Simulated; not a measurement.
Results of a calculation; reference values are marked as such.
Successive ionisation energies (eV) of one element, from differences of total energies of ions in their ground configurations, starting at charge 0: 5.936, 13.851, 23.869, 32.235, 65.644, 85.001, 105.39, 126.70, 148.87, 171.82, 195.50, 226.22, 251.75. Code: a radial shooting solver on a logarithmic mesh with Libxc functionals. Model: scalar-relativistic Kohn-Sham, PBE, spin-polarised, spherical densities, finite nucleus; open shells are filled with parallel spins first (spin-orbit coupling, left out, can overturn this in heavy ions); Fermi nuclear charge, rms radius 5.95 fm (estimated from 0.836 A^(1/3) + 0.57 fm). Which element is it?

Answer. Rutherfordium (Z = 104). The first species listed is Rf in [Rn] 5f14 6d2 7s2, the last Rf12+ in [Rn] 5f6.

Cost: 14 timed runs behind this took 0.3 to 3.5 s of wall time each (median 0.33 s), on one thread (processor not recorded).
